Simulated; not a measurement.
CH2AlO, SMILES `O=[CH][AlH-]` (lower singlet) (charge -1, multiplicity 1). This singlet lies 0.57 eV below the relaxed triplet at the level frozen-core CCSD(T)/aug-cc-pVTZ.

Cartesian coordinates (Å):
```xyz
5

O     -1.7261    -0.6279    -0.4443
C     -0.6223    -0.3488    -0.0522
Al     1.1587    -0.2606     0.7783
H     -0.4839     0.8399     0.3816
H      1.6737     0.3974    -0.6635
```
Charge -1, spin multiplicity 1.

Question: Give the natural occupations of the active orbitals, the CASSCF energy and the corrected energy for frozen-core fic-MRCISD+Q@CASSCF(2e,2o)/aug-cc-pVTZ // B3LYP-D3(BJ)/def2-TZVPD.

Answer: 
* **natural occupations**: 1.94, 0.06
* **CASSCF energy**: -355.8327 Ha
* **corrected energy**: -356.3194 Ha
* **weight of the reference**: 0.878
